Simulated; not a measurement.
Question: All-electron atom: Np+ in [Rn] 5f4 7s1 7d1 (not the ground configuration). Method: scalar-relativistic Kohn-Sham, r2SCAN, spin-unpolarised, spherical densities, finite nucleus; meta-GGA in the generalised Kohn-Sham scheme; Fermi nuclear charge, rms radius 5.7436 fm; computed with a radial shooting solver on a logarithmic mesh with Libxc functionals. Some entries of the table are withheld. Estimate them.

orbital,occ.,eigenvalue (Ry),<r> (bohr)
1s,2,-8758.787,0.01344
2s,2,-1647.999,0.05639
2p,6,-1364.792,0.05269
3s,2,-419.3797,0.1454
3p,6,-340.6847,0.1499
3d,10,-273.1867,0.1365
4s,2,-108.8793,0.3146
4p,6,-83.09058,0.3390
4d,10,-57.33133,0.3518
4f,14,-30.21733,0.3475
5s,2,(1),0.6548
5p,6,-17.07799,(2)
5d,10,-8.64103,0.8621
6s,2,-4.55434,1.441
6p,6,-2.60859,(3)
5f,4,-1.08671,1.369
7s,1,-0.86413,3.560
7d,1,-0.25311,7.512

Answer: 
(1) 5s eigenvalue (Ry): -25.07220
(2) 5p <r> (bohr): 0.7363
(3) 6p <r> (bohr): 1.758

The calculation behind this needed 0.18 s of wall time on one thread (processor not recorded).
